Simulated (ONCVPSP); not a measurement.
**Pseudopotential generation for Ba (Z = 56): ONCV, revPBE, scalar-relativistic.**

ONCVPSP 4.0.1 was run on this input:

```
# ATOM AND REFERENCE CONFIGURATION
# atsym  z   nc   nv     iexc    psfile
  Ba 56.00    9    3  -102130      upf
#
#   n    l    f
    1    0    2.00
    2    0    2.00
    2    1    6.00
    3    0    2.00
    3    1    6.00
    3    2   10.00
    4    0    2.00
    4    1    6.00
    4    2   10.00
    5    0    2.00
    5    1    6.00
    6    0    2.00
#
# PSEUDOPOTENTIAL AND OPTIMIZATION
# lmax
    3
#
#   l,   rc,      ep,       ncon, nbas, qcut
    0    2.65    0.00    3    6    4.00
    1    2.05    0.00    5    8    4.80
    2    2.70    0.06    4    9    3.70
    3    2.10    0.21    3    7    5.50
#
# LOCAL POTENTIAL
# lloc, lpopt,  rc(5),   dvloc0
    4    5    1.60    1.00
#
# VANDERBILT-KLEINMAN-BYLANDER PROJECTORs
# l, nproj, debl
    0    2    3.50
    1    2    2.70
    2    2    2.00
    3    2    2.60
#
# MODEL CORE CHARGE
# icmod, fcfact, rcfact
    3    3.25    1.30
#
# LOG DERIVATIVE ANALYSIS
# epsh1, epsh2, depsh
   -3.00    5.00    0.02
#
# OUTPUT GRID
# rlmax, drl
    6.00    0.01
#
# TEST CONFIGURATIONS
# ncnf
    4
# nvcnf
#   n    l    f
    3
    5    0    2.00
    5    1    6.00
    6    0    1.00
#
    3
    5    0    2.00
    5    1    6.00
    6    0    0.00
#
    3
    5    0    2.00
    5    1    6.00
    6    0    1.50
#
    4
    5    0    2.00
    5    1    6.00
    6    0    0.00
    6    1    2.00
#
```

Command:

```bash
oncvpsp.x < Ba.dat > Ba.out
```

The program printed (shortened: citation, most of the input echo, consistency checks and plot data are left out):

```
ONCVPSP  (Optimized Norm-Conservinng Vanderbilt PSeudopotential)
scalar-relativistic version 4.0.1

#   n    l    f        energy (Ha)
    1    0    2.00    -1.3693396E+03
    2    0    2.00    -2.1643914E+02
    2    1    6.00    -1.9406246E+02
    3    0    2.00    -4.5689228E+01
    3    1    6.00    -3.8517279E+01
    3    2   10.00    -2.8110025E+01
    4    0    2.00    -8.9657896E+00
    4    1    6.00    -6.6531480E+00
    4    2   10.00    -3.2963004E+00
    5    0    2.00    -1.2377161E+00
    5    1    6.00    -6.8904299E-01
    6    0    2.00    -1.1733099E-01

Reference configufation results
  iterations    27
  all-electron total energy (Ha)   -8.13582469D+03

Begin loop to  construct optimized pseudo wave functions
and semi-local pseudopoentials for all angular momenta

Calculating optimized projector #   1

 for l=   0

    Fraction of norm inside rc  0.953492
    Optimizing pswf for qcut=   4.00 a_B^-1,  ecut=   8.00 Ha
    Residual kinetic energy error=  1.30D-05 Ha

    Energy error per electron        Cutoff
         Ha          eV             Ha
         0.01000     0.27211        1.97
         0.00100     0.02721        5.33
         0.00010     0.00272        6.83
         0.00001     0.00027        9.67

Calculating optimized projector #   2

 for l=   0

    Fraction of norm inside rc  0.063267
    Optimizing pswf for qcut=   4.00 a_B^-1,  ecut=   8.00 Ha
    Residual kinetic energy error=  1.28D-05 Ha

    Energy error per electron        Cutoff
         Ha          eV             Ha
         0.01000     0.27211        1.55
         0.00100     0.02721        4.95
         0.00010     0.00272        6.74
         0.00001     0.00027        8.74

   Wellstate for l =  1  n =  7
     eigenvalue =   2.0110
     asymptotic potential =   2.5110
     half-point radius =  3.7947

Calculating optimized projector #   1

 for l=   1

    Fraction of norm inside rc  0.629161
    Optimizing pswf for qcut=   4.81 a_B^-1,  ecut=  11.56 Ha
    Residual kinetic energy error=  1.36D-03 Ha

    Energy error per electron        Cutoff
         Ha          eV             Ha
         0.01000     0.27211        8.19
         0.00100     0.02721       12.30
         0.00010     0.00272       38.69
         0.00001     0.00027       46.61

Calculating optimized projector #   2

 for l=   1

    Fraction of norm inside rc  0.109311
    Optimizing pswf for qcut=   4.81 a_B^-1,  ecut=  11.56 Ha
    Residual kinetic energy error=  3.29D-03 Ha

    Energy error per electron        Cutoff
         Ha          eV             Ha
         0.01000     0.27211        9.60
         0.00100     0.02721       14.56
         0.00010     0.00272       36.31
         0.00001     0.00027       45.67

WARNING wellstate: moderately localized bound state found for n= 5 l=  2
WARNING scattering state with energy  0.05000000
WARNING will be used for the first projector

   Wellstate for l =  2  n =  6
     eigenvalue =   0.0500
     asymptotic potential =   0.5500
     half-point radius = 22.3922

   Wellstate for l =  2  n =  7
     eigenvalue =   2.0500
     asymptotic potential =   2.5500
     half-point radius =  4.3881

Calculating optimized projector #   1

 for l=   2

    Fraction of norm inside rc  0.077809
    Optimizing pswf for qcut=   3.70 a_B^-1,  ecut=   6.84 Ha
    Residual kinetic energy error=  4.98D-06 Ha

    Energy error per electron        Cutoff
         Ha          eV             Ha
         0.01000     0.27211        2.48
         0.00100     0.02721        4.06
         0.00010     0.00272        5.34
         0.00001     0.00027        6.78

Calculating optimized projector #   2

 for l=   2

    Fraction of norm inside rc  0.214025
    Optimizing pswf for qcut=   3.70 a_B^-1,  ecut=   6.84 Ha
    Residual kinetic energy error=  3.71D-04 Ha

    Energy error per electron        Cutoff
         Ha          eV             Ha
         0.01000     0.27211        5.24
         0.00100     0.02721        6.45
         0.00010     0.00272       10.28
         0.00001     0.00027       19.18

   Wellstate for l =  3  n =  5
     eigenvalue =   0.2100
     asymptotic potential =   0.7100
     half-point radius = 10.5971

   Wellstate for l =  3  n =  7
     eigenvalue =   2.8100
     asymptotic potential =   3.3100
     half-point radius =  4.3974

Calculating optimized projector #   1

 for l=   3

    Fraction of norm inside rc  0.104545
    Optimizing pswf for qcut=   5.49 a_B^-1,  ecut=  15.07 Ha
    Residual kinetic energy error=  3.04D-03 Ha

    Energy error per electron        Cutoff
         Ha          eV             Ha
         0.01000     0.27211       13.22
         0.00100     0.02721       30.00
         0.00010     0.00272       65.49

Calculating optimized projector #   2

 for l=   3

    Fraction of norm inside rc  0.176773
    Optimizing pswf for qcut=   5.49 a_B^-1,  ecut=  15.07 Ha
    Residual kinetic energy error=  2.06D-01 Ha

    Energy error per electron        Cutoff
         Ha          eV             Ha
         0.01000     0.27211       58.94
         0.00100     0.02721       85.26

Construct Vanderbilt / Kleinmman-Bylander projectors

B matrix Hermiticity error, ll=   0
   1   2    6.1395E-05

  Orthonormal projector coefficients  4.9542E+00  7.5657E-01

B matrix Hermiticity error, ll=   1
   1   2   -2.4496E-04

  Orthonormal projector coefficients  5.6332E+00  8.2919E-01

B matrix Hermiticity error, ll=   2
   1   2    4.5077E-05

  Orthonormal projector coefficients  2.6564E+00  3.9260E-01

B matrix Hermiticity error, ll=   3
   1   2   -8.1638E-05

  Orthonormal projector coefficients -8.1546E+00 -3.2787E+00

Model core correction analysis
  based on d2Exc/dn_idn_j

d2excae - all-electron derivatives

   -2.660176D-02   -2.294153D-02   -1.450929D-03
   -2.294151D-02   -2.323808D-02   -2.426389D-03
   -1.450251D-03   -2.425279D-03   -2.623308D-02

d2excps - pseudofunction derivatives with no core correction

   -3.721377D-02   -2.441462D-02   -2.606609D-03
   -2.441443D-02   -2.496214D-02   -2.612727D-03
   -2.607367D-03   -2.611637D-03   -2.634448D-02

rms 2nd derivative error    3.692078E-03

rmatch, rhocmatch    1.2740    2.6781

Teter function model core charge with specified parameters

d2excps - pseudofunction derivatives with core correction

   -2.522505D-02   -2.085215D-02   -1.573145D-03
   -2.085176D-02   -2.327370D-02   -2.332963D-03
   -1.572465D-03   -2.331841D-03   -2.625131D-02

rms 2nd derivative error    1.089179E-03

Pseudoatom total energy  -25.781645

Diagnostic tests using Vanderbilt-Kleinman-Bylander pseudopotentials
  1 or more projectors used as specified by nproj input data

   l    rcore       rmatch      e in        delta e   norm test  slope test

   0   2.6590552   2.7397899  -1.2377161   0.0000080   1.0001059   1.0001058
   0   2.6590552   2.7397899  -0.1173310   0.0000016   1.0000284   1.0000083

   1   2.0559577   2.1183811  -0.6890430  -0.0000037   1.0000583   1.0000716
   1   2.0559577   2.1183811   2.0109570   0.0000340   1.0002875   1.0002875

   2   2.7072060   2.7894026   0.0500000   0.0000006   1.0000473   1.0000473
   2   2.7072060   2.7894026   2.0500000   0.0000291   1.0001430   1.0001430

   3   2.1057466   2.1696816   0.2100000  -0.0002013   0.9993314   0.9993314
   3   2.1057466   2.1696816   2.8100000  -0.0014859   0.9998997   0.9998997

 Testing for bound ghosts
   n   l    E NL Schr. Eq   E Basis Diag.   E Cutoff

   1   0       -1.237708       -1.237711     18.23
   2   0       -0.117329       -0.099324     18.23

   2   1       -0.689047       -0.688833     71.52

   3   2       -0.072914       -0.067179     60.49

 Testing for highly-localized positive-energy ghosts
       l    <radius>/rc     E Basis Diag.   E Cutoff

       0        0.481631        1.368769     18.23  WARNING - GHOST(+)

       3        0.847023        0.071073     67.87  WARNING - GHOST(+)

Test configuration 0

   n   l     f        eae           eps        diff
   1   0  2.0000-1369.33958048
   2   0  2.0000 -216.43914122
   2   1  6.0000 -194.06246007
   3   0  2.0000  -45.68922781
   3   1  6.0000  -38.51727945
   3   2 10.0000  -28.11002474
   4   0  2.0000   -8.96578964
   4   1  6.0000   -6.65314800
   4   2 10.0000   -3.29630036
   5   0  2.0000   -1.23771606   -1.23770803    8.03D-06
   5   1  6.0000   -0.68904299   -0.68904666   -3.68D-06
   6   0  2.0000   -0.11733099   -0.11732938    1.61D-06

    Total energies and differences
      AE_ref= -8.13582469D+03  AE_tst= -8.13582469D+03  dif=  0.00D+00
      PS_ref= -2.57816446D+01  PS_tst= -2.57816446D+01  dif= -1.42D-14
      PSP excitation error=  1.42D-14

Test configuration 1

   n   l     f        eae           eps        diff
   1   0  2.0000-1369.54979844
   2   0  2.0000 -216.64911677
   2   1  6.0000 -194.27244017
   3   0  2.0000  -45.89906623
   3   1  6.0000  -38.72711733
   3   2 10.0000  -28.31987888
   4   0  2.0000   -9.17516250
   4   1  6.0000   -6.86244302
   4   2 10.0000   -3.50540554
   5   0  2.0000   -1.44491820   -1.44550390   -5.86D-04
   5   1  6.0000   -0.89484809   -0.89485115   -3.07D-06
   6   0  1.0000   -0.27474077   -0.27477860   -3.78D-05

    Total energies and differences
      AE_ref= -8.13582469D+03  AE_tst= -8.13563015D+03  dif=  1.95D-01
      PS_ref= -2.57816446D+01  PS_tst= -2.55870714D+01  dif=  1.95D-01
      PSP excitation error= -3.39D-05

Test configuration 2

   n   l     f        eae           eps        diff
   1   0  2.0000-1369.79926374
   2   0  2.0000 -216.89813628
   2   1  6.0000 -194.52146287
   3   0  2.0000  -46.14783633
   3   1  6.0000  -38.97588571
   3   2 10.0000  -28.56867928
   4   0  2.0000   -9.42304217
   4   1  6.0000   -7.11017158
   4   2 10.0000   -3.75277490
   5   0  2.0000   -1.68811309   -1.68998959   -1.88D-03
   5   1  6.0000   -1.13464034   -1.13474761   -1.07D-04

    Total energies and differences
      AE_ref= -8.13582469D+03  AE_tst= -8.13526704D+03  dif=  5.58D-01
      PS_ref= -2.57816446D+01  PS_tst= -2.52238081D+01  dif=  5.58D-01
      PSP excitation error= -1.86D-04

Test configuration 3

   n   l     f        eae           eps        diff
   1   0  2.0000-1369.43938428
   2   0  2.0000 -216.53884950
   2   1  6.0000 -194.16217036
   3   0  2.0000  -45.78888206
   3   1  6.0000  -38.61693352
   3   2 10.0000  -28.20968510
   4   0  2.0000   -9.06526209
   4   1  6.0000   -6.75259013
   4   2 10.0000   -3.39566794
   5   0  2.0000   -1.33635400   -1.33657111   -2.17D-04
   5   1  6.0000   -0.78716714   -0.78716458    2.56D-06
   6   0  1.5000   -0.19384553   -0.19385353   -8.01D-06

    Total energies and differences
      AE_ref= -8.13582469D+03  AE_tst= -8.13574711D+03  dif=  7.76D-02
      PS_ref= -2.57816446D+01  PS_tst= -2.57040565D+01  dif=  7.76D-02
      PSP excitation error= -9.70D-06

Test configuration 4

   n   l     f        eae           eps        diff
   1   0  2.0000-1369.42312737
   2   0  2.0000 -216.52273630
   2   1  6.0000 -194.14597974
   3   0  2.0000  -45.77297338
   3   1  6.0000  -38.60101490
   3   2 10.0000  -28.19377389
   4   0  2.0000   -9.04923224
   4   1  6.0000   -6.73649066
   4   2 10.0000   -3.37942922
   5   0  2.0000   -1.31950663   -1.32085143   -1.34D-03
   5   1  6.0000   -0.76840337   -0.76845212   -4.88D-05
   6   1  2.0000   -0.07865107   -0.07865839   -7.32D-06

    Total energies and differences
      AE_ref= -8.13582469D+03  AE_tst= -8.13567659D+03  dif=  1.48D-01
      PS_ref= -2.57816446D+01  PS_tst= -2.56334885D+01  dif=  1.48D-01
      PSP excitation error= -5.87D-05
```

The run took about 6.7 s on one core of a shared server CPU.
